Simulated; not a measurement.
Results of a calculation; reference values are marked as such.
Eu II, configuration [Xe] 4f7 6s1.

Level of theory: scalar-relativistic Kohn-Sham, exchange-only LDA, spin-polarised, spherical densities, finite nucleus; open shells are filled with parallel spins first (spin-orbit coupling, left out, can overturn this in heavy ions); Fermi nuclear charge, rms radius 5.1115 fm (a radial shooting solver on a logarithmic mesh with Libxc functionals).

Energy parts (eV):
part                  energy
total             -294694.75
kinetic            315726.91
electron-nucleus  -718414.41
Hartree            114212.53
exchange            -6219.79

Orbitals (lengths in bohr, moments of r in powers of bohr; r(90%) holds 90 % of the orbital's charge):
1s up: occ. 1; eigenvalue (eV) -48318.72; r(90%) 0.0404; <1/r> 70.15; <r^4> 1.229e-06; <r^2> 0.0006803
1s down: occ. 1; eigenvalue (eV) -48318.71; r(90%) 0.0404; <1/r> 70.15; <r^4> 1.229e-06; <r^2> 0.0006803
2s up: occ. 1; eigenvalue (eV) -7938.375; r(90%) 0.147; <1/r> 16.26; <r^4> 0.0001966; <r^2> 0.01070
2s down: occ. 1; eigenvalue (eV) -7938.287; r(90%) 0.147; <1/r> 16.26; <r^4> 0.0001966; <r^2> 0.01070
2p up: occ. 3; eigenvalue (eV) -7077.166; r(90%) 0.137; <1/r> 15.23; <r^4> 0.0001461; <r^2> 0.008597
2p down: occ. 3; eigenvalue (eV) -7077.104; r(90%) 0.137; <1/r> 15.23; <r^4> 0.0001461; <r^2> 0.008596
3s up: occ. 1; eigenvalue (eV) -1749.964; r(90%) 0.367; <1/r> 5.952; <r^4> 0.007692; <r^2> 0.07139
3s down: occ. 1; eigenvalue (eV) -1747.453; r(90%) 0.366; <1/r> 5.958; <r^4> 0.007665; <r^2> 0.07127
3p up: occ. 3; eigenvalue (eV) -1481.844; r(90%) 0.372; <1/r> 5.607; <r^4> 0.008047; <r^2> 0.07149
3p down: occ. 3; eigenvalue (eV) -1479.353; r(90%) 0.371; <1/r> 5.613; <r^4> 0.008012; <r^2> 0.07134
3d up: occ. 5; eigenvalue (eV) -1122.007; r(90%) 0.353; <1/r> 5.323; <r^4> 0.006457; <r^2> 0.06017
3d down: occ. 5; eigenvalue (eV) -1120.062; r(90%) 0.352; <1/r> 5.329; <r^4> 0.006415; <r^2> 0.06000
4s up: occ. 1; eigenvalue (eV) -352.2879; r(90%) 0.814; <1/r> 2.507; <r^4> 0.1915; <r^2> 0.3626
4s down: occ. 1; eigenvalue (eV) -346.3123; r(90%) 0.814; <1/r> 2.508; <r^4> 0.1914; <r^2> 0.3624
4p up: occ. 3; eigenvalue (eV) -264.0544; r(90%) 0.874; <1/r> 2.305; <r^4> 0.2517; <r^2> 0.4098
4p down: occ. 3; eigenvalue (eV) -258.0877; r(90%) 0.874; <1/r> 2.305; <r^4> 0.2520; <r^2> 0.4098
4d up: occ. 5; eigenvalue (eV) -141.0468; r(90%) 0.985; <1/r> 2.025; <r^4> 0.4055; <r^2> 0.4981
4d down: occ. 5; eigenvalue (eV) -135.1259; r(90%) 0.987; <1/r> 2.023; <r^4> 0.4100; <r^2> 0.4996
4f up: occ. 7; eigenvalue (eV) -9.2529; r(90%) 1.67; <1/r> 1.420; <r^4> 5.395; <r^2> 1.249
4f down: occ. 0; eigenvalue (eV) -4.0982; r(90%) 1.93; <1/r> 1.351; <r^4> 12.75; <r^2> 1.648
5s up: occ. 1; eigenvalue (eV) -50.8663; r(90%) 1.98; <1/r> 0.9662; <r^4> 6.756; <r^2> 2.126
5s down: occ. 1; eigenvalue (eV) -47.2638; r(90%) 2.02; <1/r> 0.9470; <r^4> 7.247; <r^2> 2.199
5p up: occ. 3; eigenvalue (eV) -29.7488; r(90%) 2.39; <1/r> 0.8081; <r^4> 14.17; <r^2> 2.994
5p down: occ. 3; eigenvalue (eV) -26.8824; r(90%) 2.44; <1/r> 0.7872; <r^4> 15.35; <r^2> 3.120
6s up: occ. 1; eigenvalue (eV) -8.5496; r(90%) 5.56; <1/r> 0.3259; <r^4> 407.9; <r^2> 16.55
6s down: occ. 0; eigenvalue (eV) -6.4065; r(90%) 5.81; <1/r> 0.3223; <r^4> 490.4; <r^2> 17.66

The highest occupied level is 6s up at -8.550 eV. The density falls to 0.001 e/bohr^3 at r = 4.51 bohr. Summed over all electrons, <r^2> = 57.38 bohr^2, which gives a Langevin (diamagnetic) susceptibility term of -45.4 x 10^-6 cm^3/mol. Spin moment in Bohr magnetons: 8. The spin density at the nucleus is 27.70 e/bohr^3 (1s 0.12, 2s -1.14, 3s -13.70, 4s -0.13, 5s 13.61, 6s 28.93).

Timing: the run behind this took 0.33 s (wall time) on one thread (processor not recorded).
